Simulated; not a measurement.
Ge2C2⁺, relaxed as a doublet with UKS r2SCAN-D4/def2-SVP, starting from the GFN2-xTB geometry. Force threshold 0.02 eV/Å.

The structure comes from a short search, and lower isomers may exist.

Start:

```xyz
4

Ge    0.354    1.131   -2.236
Ge   -0.365   -1.136    2.231
C    -0.084   -0.280    0.555
C     0.095    0.285   -0.550
```

```json
{"step": "1", "energy (eV)": "-115082.1896", "largest force component (eV/Å)": "0.536", "SCF passes": "297"}
{"step": "2", "energy (eV)": "-115082.1964", "largest force component (eV/Å)": "0.143", "SCF passes": "146"}
{"step": "3", "energy (eV)": "-115082.1973", "largest force component (eV/Å)": "0.010", "SCF passes": "157"}
```

Force components are those of the run's own axes.

End:

Cartesian coordinates in Å:
```
Ge 0.353 1.125 -2.223
Ge -0.362 -1.129 2.219
C -0.085 -0.282 0.557
C 0.094 0.286 -0.554
```

By distances, no bond broke or formed. The bond that changes most is Ge1–C4, from 1.90 to 1.89 Å (atoms count from 1).

No frequencies were taken in this run, so the end may be a saddle point.

It took 100 s on 4 threads of Arm Neoverse V1 on a shared host.
